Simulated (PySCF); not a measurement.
PySCF was given this input:
```python
from pyscf import gto, scf, dft, solvent

mol = gto.M(
    atom='''
B    -0.51992703   -0.05391952   -0.54128785
C    -0.87379913   -1.50937430   -1.10083896
H    -0.00746701   -1.99572739   -1.54539066
H    -1.64225320   -1.46615106   -1.86944630
H    -1.24451042   -2.16779672   -0.31750704
N    -1.20554242    1.03827227   -1.10522123
H    -1.89206494    0.91470134   -1.82618500
H    -1.07744104    2.00217683   -0.85602081
N     0.44132734    0.11986041    0.47718150
C     1.18719261   -0.96379615    1.07015701
C     0.82661962    1.38339314    1.05770021
H     2.26413671   -0.81953883    0.91848270
H     1.00557983   -1.01190108    2.15105534
H     0.89924413   -1.91087479    0.62808667
H     0.67498226    1.36885563    2.14403106
H     1.88795104    1.58971017    0.87011104
H     0.24090454    2.19787876    0.64339093
''',
    basis='6-31g',
    verbose=4,
)

mf = dft.RKS(mol)
mf.xc = 'pbe'
mf = mf.PCM()
mf.with_solvent.method = 'IEF-PCM'
mf.with_solvent.eps = 2.3741
mf.kernel()
mf.analyze()
```

What dipole moment does PBE/6-31G, IEF-PCM(toluene) (PySCF) give?

1.23 D

Give the HOMO energy at the level PBE/6-31G, IEF-PCM(toluene).

-4.33 eV

Estimate the HOMO-LUMO gap that PBE/6-31G, IEF-PCM(toluene) returns for this input.

6.01 eV

Predict the nuclear repulsion energy from PBE/6-31G, IEF-PCM(toluene).

242.3145 Eh

What is the computed total energy (PBE/6-31G, IEF-PCM(toluene))?

-254.9608 Eh

What is the computed number of basis functions (PBE/6-31G, IEF-PCM(toluene))?

76
